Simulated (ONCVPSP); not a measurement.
# Building the ONCV potential for radium (PBEsol, fully relativistic).

The input file (ONCVPSP 4.0.1):

```
# ATOM AND REFERENCE CONFIGURATION
# atsym  z   nc   nv     iexc    psfile
  Ra 88.00   14    2  -116133      upf
#
#   n    l    f
    1    0    2.00
    2    0    2.00
    2    1    6.00
    3    0    2.00
    3    1    6.00
    3    2   10.00
    4    0    2.00
    4    1    6.00
    4    2   10.00
    4    3   14.00
    5    0    2.00
    5    1    6.00
    5    2   10.00
    6    0    2.00
    6    1    6.00
    7    0    1.50
#
# PSEUDOPOTENTIAL AND OPTIMIZATION
# lmax
    2
#
#   l,   rc,      ep,       ncon, nbas, qcut
    0    3.95    0.00    5    9    1.60
    1    3.20    0.00    5   10    4.90
    2    3.35    0.44    4    9    2.70
#
# LOCAL POTENTIAL
# lloc, lpopt,  rc(5),   dvloc0
    4    5    2.30    4.00
#
# VANDERBILT-KLEINMAN-BYLANDER PROJECTORs
# l, nproj, debl
    0    1    0.60
    1    1    1.60
    2    2    0.30
#
# MODEL CORE CHARGE
# icmod, fcfact, rcfact
    0    0.00    0.00
#
# LOG DERIVATIVE ANALYSIS
# epsh1, epsh2, depsh
   -2.00    5.00    0.02
#
# OUTPUT GRID
# rlmax, drl
    6.00    0.01
#
# TEST CONFIGURATIONS
# ncnf
    4
# nvcnf
#   n    l    f
    2
    6    1    6.00
    7    0    2.00
#
    2
    6    1    6.00
    7    0    1.00
#
    2
    6    1    6.00
    7    0    0.00
#
    3
    6    1    6.00
    7    0    0.00
    6    2    1.00
#
```

Command:

```bash
oncvpspr.x < Ra.dat > Ra.out
```

The program printed (shortened: citation, most of the input echo, consistency checks and plot data are left out):

```
ONCVPSP  (Optimized Norm-Conservinng Vanderbilt PSeudopotential)
relativistic version 4.0.1

#   n    l    f        energy (Ha)
    1    0    2.00    -3.8216290D+03
    2    0    2.00    -7.0166825D+02
    2    1    6.00    -5.6250413D+02    -6.7551088D+02
    3    0    2.00    -1.7407588D+02
    3    1    6.00    -1.3650805D+02    -1.6223090D+02
    3    2   10.00    -1.1215468D+02    -1.1748750D+02
    4    0    2.00    -4.2756256D+01
    4    1    6.00    -3.0951050D+01    -3.7503099D+01
    4    2   10.00    -2.1291506D+01    -2.2507991D+01
    4    3   14.00    -9.9335843D+00    -1.0236048D+01
    5    0    2.00    -8.9678006D+00
    5    1    6.00    -5.5743535D+00    -7.0150357D+00
    5    2   10.00    -2.5446495D+00    -2.7488774D+00
    6    0    2.00    -1.3786208D+00
    6    1    6.00    -6.5392758D-01    -8.6245129D-01
    7    0    1.50    -2.0028812D-01

Reference configufation results
  iterations    25
  all-electron total energy (Ha)   -2.50438364D+04

Begin loop to  construct optimized pseudo wave functions
and semi-local pseudopoentials for all angular momenta

Calculating optimized projector #   1

 for l=   0

    Fraction of norm inside rc  0.386939
    Optimizing pswf for qcut=   1.60 a_B^-1,  ecut=   1.28 Ha
    Residual kinetic energy error=  8.47D-04 Ha

    Energy error per electron        Cutoff
         Ha          eV             Ha
         0.01000     0.27211        0.68
         0.00100     0.02721        1.38
         0.00010     0.00272        3.06
         0.00001     0.00027        8.55

Calculating optimized projector #   1

 for l=   1

    Fraction of norm inside rc  0.908917
    Optimizing pswf for qcut=   4.89 a_B^-1,  ecut=  11.98 Ha
    Residual kinetic energy error=  2.30D-07 Ha

    Energy error per electron        Cutoff
         Ha          eV             Ha
         0.01000     0.27211        2.73
         0.00100     0.02721        6.69
         0.00010     0.00272        8.63
         0.00001     0.00027       10.11

Calculating optimized projector #   1

 for l=   1

    Fraction of norm inside rc  0.959786
    Optimizing pswf for qcut=   4.89 a_B^-1,  ecut=  11.98 Ha
    Residual kinetic energy error=  1.46D-07 Ha

    Energy error per electron        Cutoff
         Ha          eV             Ha
         0.01000     0.27211        3.17
         0.00100     0.02721        4.19
         0.00010     0.00272        7.76
         0.00001     0.00027        9.52

WARNING wellstate: moderately localized bound state found for n= 6 l=  2
WARNING scattering state with energy  0.05000000
WARNING will be used for the first projector

   Wellstate for l =  2  n =  7 kap= -3
     eigenvalue =   0.0500
     asymptotic potential =   0.5500
     half-point radius = 14.1355

   Wellstate for l =  2  n =  8 kap= -3
     eigenvalue =   0.3500
     asymptotic potential =   0.8500
     half-point radius = 10.9101

Calculating optimized projector #   1

 for l=   2

    Fraction of norm inside rc  0.158565
    Optimizing pswf for qcut=   2.70 a_B^-1,  ecut=   3.64 Ha
    Residual kinetic energy error=  1.30D-04 Ha

    Energy error per electron        Cutoff
         Ha          eV             Ha
         0.01000     0.27211        1.92
         0.00100     0.02721        2.88
         0.00010     0.00272        4.01
         0.00001     0.00027       10.75

Calculating optimized projector #   2

 for l=   2

    Fraction of norm inside rc  0.128674
    Optimizing pswf for qcut=   2.70 a_B^-1,  ecut=   3.64 Ha
    Residual kinetic energy error=  3.29D-04 Ha

    Energy error per electron        Cutoff
         Ha          eV             Ha
         0.01000     0.27211        2.25
         0.00100     0.02721        3.25
         0.00010     0.00272        4.23
         0.00001     0.00027       10.09

   Wellstate for l =  2  n =  6 kap=  2
     eigenvalue =   0.4400

   Wellstate for l =  2  n =  8 kap=  2
     eigenvalue =   0.1627

Calculating optimized projector #   1

 for l=   2

    Fraction of norm inside rc  0.491986
    Optimizing pswf for qcut=   2.70 a_B^-1,  ecut=   3.64 Ha
    Residual kinetic energy error=  3.48D-04 Ha

    Energy error per electron        Cutoff
         Ha          eV             Ha
         0.01000     0.27211        2.26
         0.00100     0.02721        3.30
         0.00010     0.00272        5.24
         0.00001     0.00027       22.80

Calculating optimized projector #   2

 for l=   2

    Fraction of norm inside rc  0.123162
    Optimizing pswf for qcut=   2.70 a_B^-1,  ecut=   3.64 Ha
    Residual kinetic energy error=  5.68D-04 Ha

    Energy error per electron        Cutoff
         Ha          eV             Ha
         0.01000     0.27211        2.38
         0.00100     0.02721        3.42
         0.00010     0.00272        4.41
         0.00001     0.00027       10.68

Construct Vanderbilt / Kleinmman-Bylander projectors

B matrix Hermiticity error, ll=  2  kap= -3
   1   2    6.7575D-06

  Orthonormal projector coefficients -9.5627E-01  4.2168E-01

B matrix Hermiticity error, ll=  2  kap=  2
   1   2   -1.6221D-05

  Orthonormal projector coefficients -7.6626E-01  4.1899E-01

 Orthonormal scalar projector coefficients, l =  1
 -1.0911E+00 -1.9574E-02

 Orthonormal spin-orbit projector coefficients, l =  1
  4.5432E-01 -9.4016E-02

 Orthonormal scalar projector coefficients, l =  2
 -8.6929E-01  4.0199E-01  1.3071E-02 -5.4272E-03

 Orthonormal spin-orbit projector coefficients, l =  2
 -1.4123E-01  8.0998E-02 -3.9239E-02  2.4546E-02

Pseudoatom total energy  -14.196760

Diagnostic tests using Vanderbilt-Kleinman-Bylander pseudopotentials
  relativistic with J = L +/- 1/2 projectors

   l  kap   rcore       rmatch      e in        delta e    norm test   slope test

   0  -1   3.9568171   4.0769546  -0.2002881  -0.0000001   1.0000001   1.0000129

   1  -2   3.2093468   3.3067895  -0.6539276  -0.0000003   0.9999985   1.0000004
   1   1   3.2093468   3.3067895  -0.8624513   0.0000001   1.0000010   0.9999979

   2  -3   3.3666696   3.4688889   0.0500000   0.0000003   1.0000602   1.0000602
   2   2   3.3666696   3.4688889  -0.1372770   0.0000005   1.0000441   1.0000441
   2  -3   3.3666696   3.4688889   0.3500000   0.0000003   1.0000988   1.0000988
   2   2   3.3666696   3.4688889   0.3433968   0.0000006   1.0000989   1.0000989

Diagnostic tests using Vanderbilt-Kleinman-Bylander pseudopotentials
  relativistic with scalar and spin-orbit non-local projectors

   l  kap   rcore       rmatch      e in        delta e    norm test   slope test

   0  -1   3.9568171   4.0769546  -0.2002881  -0.0000001   1.0000001   1.0000129

   1  -2   3.2093468   3.3067895  -0.6539276  -0.0000003   0.9999985   1.0000004
   1   1   3.2093468   3.3067895  -0.8624513   0.0000001   1.0000010   0.9999979

   2  -3   3.3666696   3.4688889   0.0500000   0.0000003   1.0000602   1.0000602
   2   2   3.3666696   3.4688889  -0.1372770   0.0000005   1.0000441   1.0000441
   2  -3   3.3666696   3.4688889   0.3500000   0.0000003   1.0000988   1.0000988
   2   2   3.3666696   3.4688889   0.3433968   0.0000006   1.0000989   1.0000989

Ghost test for J = L + 1/2

 Testing for bound ghosts
   n   l    E NL Schr. Eq   E Basis Diag.   E Cutoff

   1   0       -0.200288       -0.200038     16.65

   2   1       -0.653928       -0.653926     38.60

   3   2       -0.128931       -0.127461     39.04

 Testing for highly-localized positive-energy ghosts
       l    <radius>/rc     E Basis Diag.   E Cutoff

Ghost test for J = L - 1/2

 Testing for bound ghosts
   n   l    E NL Schr. Eq   E Basis Diag.   E Cutoff

   1   0       -0.200288       -0.200038     16.65

   2   1       -0.862451       -0.862449     38.60

   3   2       -0.139504       -0.138426     39.04

 Testing for highly-localized positive-energy ghosts
       l    <radius>/rc     E Basis Diag.   E Cutoff

Test configuration 0

   n   l kap    f        eae           eps        diff
   1   0  -1  2.0000-3821.62895157
   2   0  -1  2.0000 -701.66825246
   2   1  -2  4.0000 -562.50412631
   2   1   1  2.0000 -675.51087639
   3   0  -1  2.0000 -174.07587792
   3   1  -2  4.0000 -136.50804538
   3   1   1  2.0000 -162.23089965
   3   2  -3  6.0000 -112.15468128
   3   2   2  4.0000 -117.48749651
   4   0  -1  2.0000  -42.75625622
   4   1  -2  4.0000  -30.95105023
   4   1   1  2.0000  -37.50309939
   4   2  -3  6.0000  -21.29150642
   4   2   2  4.0000  -22.50799087
   4   3  -4  8.0000   -9.93358428
   4   3   3  6.0000  -10.23604761
   5   0  -1  2.0000   -8.96780057
   5   1  -2  4.0000   -5.57435352
   5   1   1  2.0000   -7.01503573
   5   2  -3  6.0000   -2.54464946
   5   2   2  4.0000   -2.74887742
   6   0  -1  2.0000   -1.37862076
   6   1  -2  4.0000   -0.65392758   -0.65392786   -2.79E-07
   6   1   1  2.0000   -0.86245129   -0.86245122    7.69E-08
   7   0  -1  1.5000   -0.20028812   -0.20028826   -1.41E-07

    Total energies and differences
      AE_ref= -2.50438364E+04  AE_tst= -2.50438364E+04  dif=  0.00E+00
      PS_ref= -1.41967603E+01  PS_tst= -1.41967603E+01  dif=  8.88E-15
      PSP excitation error= -8.88E-15

Test configuration 1

   n   l kap    f        eae           eps        diff
   1   0  -1  2.0000-3821.52818908
   2   0  -1  2.0000 -701.56758787
   2   1  -2  4.0000 -562.40346841
   2   1   1  2.0000 -675.41021074
   3   0  -1  2.0000 -173.97523457
   3   1  -2  4.0000 -136.40740494
   3   1   1  2.0000 -162.13025521
   3   2  -3  6.0000 -112.05403962
   3   2   2  4.0000 -117.38685406
   4   0  -1  2.0000  -42.65564808
   4   1  -2  4.0000  -30.85045244
   4   1   1  2.0000  -37.40249192
   4   2  -3  6.0000  -21.19091359
   4   2   2  4.0000  -22.40739486
   4   3  -4  8.0000   -9.83299391
   4   3   3  6.0000  -10.13545565
   5   0  -1  2.0000   -8.86733289
   5   1  -2  4.0000   -5.47395597
   5   1   1  2.0000   -6.91458912
   5   2  -3  6.0000   -2.44436929
   5   2   2  4.0000   -2.64857531
   6   0  -1  2.0000   -1.27880983
   6   1  -2  4.0000   -0.55529805   -0.55644896   -1.15E-03
   6   1   1  2.0000   -0.76306333   -0.76448700   -1.42E-03
   7   0  -1  2.0000   -0.12150954   -0.12169841   -1.89E-04

    Total energies and differences
      AE_ref= -2.50438364E+04  AE_tst= -2.50439167E+04  dif= -8.02E-02
      PS_ref= -1.41967603E+01  PS_tst= -1.42770492E+01  dif= -8.03E-02
      PSP excitation error=  5.19E-05

Test configuration 2

   n   l kap    f        eae           eps        diff
   1   0  -1  2.0000-3821.73963660
   2   0  -1  2.0000 -701.77878346
   2   1  -2  4.0000 -562.61464742
   2   1   1  2.0000 -675.62141015
   3   0  -1  2.0000 -174.18637295
   3   1  -2  4.0000 -136.61853582
   3   1   1  2.0000 -162.34139665
   3   2  -3  6.0000 -112.26517386
   3   2   2  4.0000 -117.59799042
   4   0  -1  2.0000  -42.86669393
   4   1  -2  4.0000  -31.06147150
   4   1   1  2.0000  -37.61353611
   4   2  -3  6.0000  -21.40191988
   4   2   2  4.0000  -22.61840938
   4   3  -4  8.0000  -10.04399374
   4   3   3  6.0000  -10.34645961
   5   0  -1  2.0000   -9.07801459
   5   1  -2  4.0000   -5.68445769
   5   1   1  2.0000   -7.12521670
   5   2  -3  6.0000   -2.65457139
   5   2   2  4.0000   -2.85883351
   6   0  -1  2.0000   -1.48778033
   6   1  -2  4.0000   -0.76126036   -0.75975060    1.51E-03
   6   1   1  2.0000   -0.97093366   -0.96906149    1.87E-03
   7   0  -1  1.0000   -0.28316968   -0.28287844    2.91E-04

    Total energies and differences
      AE_ref= -2.50438364E+04  AE_tst= -2.50437157E+04  dif=  1.21E-01
      PS_ref= -1.41967603E+01  PS_tst= -1.40760985E+01  dif=  1.21E-01
      PSP excitation error=  7.04E-05

Test configuration 3

   n   l kap    f        eae           eps        diff
   1   0  -1  2.0000-3821.98658326
   2   0  -1  2.0000 -702.02524703
   2   1  -2  4.0000 -562.86107909
   2   1   1  2.0000 -675.86788117
   3   0  -1  2.0000 -174.43272250
   3   1  -2  4.0000 -136.86487067
   3   1   1  2.0000 -162.58775239
   3   2  -3  6.0000 -112.51151603
   3   2   2  4.0000 -117.84433687
   4   0  -1  2.0000  -43.11285980
   4   1  -2  4.0000  -31.30758487
   4   1   1  2.0000  -37.85969884
   4   2  -3  6.0000  -21.64800854
   4   2   2  4.0000  -22.86451416
   4   3  -4  8.0000  -10.29006987
   4   3   3  6.0000  -10.59254386
   5   0  -1  2.0000   -9.32346960
   5   1  -2  4.0000   -5.92956694
   5   1   1  2.0000   -7.37056732
   5   2  -3  6.0000   -2.89911662
   5   2   2  4.0000   -3.10348498
   6   0  -1  2.0000   -1.72966791
   6   1  -2  4.0000   -0.99681304   -0.99264324    4.17E-03
   6   1   1  2.0000   -1.21032534   -1.20502712    5.30E-03
   7   0  -1  0.0000   -0.45744549   -0.45744549    0.00E+00

    Total energies and differences
      AE_ref= -2.50438364E+04  AE_tst= -2.50433460E+04  dif=  4.90E-01
      PS_ref= -1.41967603E+01  PS_tst= -1.37068304E+01  dif=  4.90E-01
      PSP excitation error=  5.42E-04

Test configuration 4

   n   l kap    f        eae           eps        diff
   1   0  -1  2.0000-3821.70378182
   2   0  -1  2.0000 -701.74088887
   2   1  -2  4.0000 -562.57673761
   2   1   1  2.0000 -675.58371949
   3   0  -1  2.0000 -174.14861268
   3   1  -2  4.0000 -136.58078635
   3   1   1  2.0000 -162.30363374
   3   2  -3  6.0000 -112.22728340
   3   2   2  4.0000 -117.56008482
   4   0  -1  2.0000  -42.82911069
   4   1  -2  4.0000  -31.02388502
   4   1   1  2.0000  -37.57594887
   4   2  -3  6.0000  -21.36429600
   4   2   2  4.0000  -22.58078577
   4   3  -4  8.0000  -10.00638049
   4   3   3  6.0000  -10.30884506
   5   0  -1  2.0000   -9.04047073
   5   1  -2  4.0000   -5.64688470
   5   1   1  2.0000   -7.08767017
   5   2  -3  6.0000   -2.61664019
   5   2   2  4.0000   -2.82096311
   6   0  -1  2.0000   -1.45016411
   6   1  -2  4.0000   -0.72824734   -0.72521668    3.03E-03
   6   1   1  2.0000   -0.93539840   -0.93137154    4.03E-03
   7   0  -1  0.0000   -0.26279345   -0.45744549   -1.95E-01
   6   2  -3  0.6000   -0.19700260   -0.19659402    4.09E-04
   6   2   2  0.4000   -0.20866076   -0.20814983    5.11E-04

    Total energies and differences
      AE_ref= -2.50438364E+04  AE_tst= -2.50436560E+04  dif=  1.80E-01
      PS_ref= -1.41967603E+01  PS_tst= -1.40157601E+01  dif=  1.81E-01
      PSP excitation error= -5.55E-04
```

The run took about 7.3 s on one core of a shared server CPU.
